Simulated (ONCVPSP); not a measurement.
Pt (Z = 78): ONCV pseudisation with PBE, scalar-relativistic reference atom.

ONCVPSP 4.0.1 input, shortened (lines: element, Z, core and valence counts, functional; n l f; lmax; l rc ep ncon nbas qcut; lloc lpopt rc5 dvloc0; l nproj debl; icmod fcfact rcfact), PBE, scalar-relativistic:

```
  Pt 78.00   10    3        4      upf
    1    0    2.00
    2    0    2.00
    2    1    6.00
    3    0    2.00
    3    1    6.00
    3    2   10.00
    4    0    2.00
    4    1    6.00
    4    2   10.00
    4    3   14.00
    5    0    2.00
    5    1    6.00
    5    2    8.00
    2
    0    1.00    0.00    3    8    6.50
    1    1.85    0.00    5    8    7.10
    2    1.40    0.00    4    9    8.00
    4    1    0.75    0.00
    0    2    2.90
    1    1    0.90
    2    1    1.10
    3    5.00    1.00
```

In the s channel the program set the typed energies aside and used -4.512, 0.250 Ha.

Results:

```
Ghost test                 : ghosts flagged at negative energy: s at -67.8 eV, p at -23.0 eV; no localised positive-energy state flagged; a true bound ghost makes a file unfit for plane-wave use
Largest excitation error   : +9.7 meV (all-electron minus pseudo) for 5s2 5p6 5d9 6s1, out of 4 test configurations
rms error of d²Exc/dni dnj : 7.15 mHa without and 4.35 mHa with the model core
```

Generation and tests took about 5.4 s on one core of a shared server CPU.
